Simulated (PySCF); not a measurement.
Give a PBE0-D3(BJ)/def2-TZVP geometry of InChI=1S/C3H7BO2/c5-4(6)3-1-2-3/h3,5-6H,1-2H2.

Z-matrix in Å and degrees, rows numbered from 1:
```
O 
B   1  1.3713
O   2  1.3650  1  117.35
C   2  1.5500  1  123.75  3  -179.93
C   4  1.5163  2  118.80  1   145.00
C   5  1.4809  4   60.72  2   108.12
H   1  0.9582  2  113.17  3   179.93
H   3  0.9608  2  111.91  1    -0.24
H   4  1.0864  2  117.83  1    -0.80
H   5  1.0826  4  116.98  6  -108.63
H   5  1.0828  4  117.10  6   108.85
H   6  1.0828  4  117.23  5  -108.91
H   6  1.0826  4  116.85  5   108.58
```

The 3 C–C bonds span 1.481 Å (C5–C6, drawn single) to 1.516 Å (C4–C5, drawn single), a spread of 0.035 Å. Of the pairs four or more bonds apart, O3···H13 is among the closest relative to their van der Waals radii: 2.72 Å, 100 % of the sum of Bondi's values. B2 (three-coordinate boron) is planar (angles 123.7°, 118.9° and 117.4°, sum 360.0°, 0.00 Å off the plane of its three neighbours). O1 (boron-bound oxygen) is bent (angle 113.2°).

Computed, not measured: PySCF 2.14.0, PBE0-D3(BJ)/def2-TZVP geometry optimisation, gas phase.

Point group: Cs (every atom within 0.08 Å of its image). Whether it is a minimum is left open (no frequencies). The numbers are those of one conformer (H–O1–B2–O3 180°, O1–B2–O3–H 0°, O1–B2–C4–C5 145°).

The PBE0-D3(BJ)/def2-TZVP geometry optimisation behind this (13 atoms in its input) took 2.5 min of wall time on one thread of AMD EPYC 7R43, with a peak memory of 0.92 GiB. The host was shared, so the time is rough.
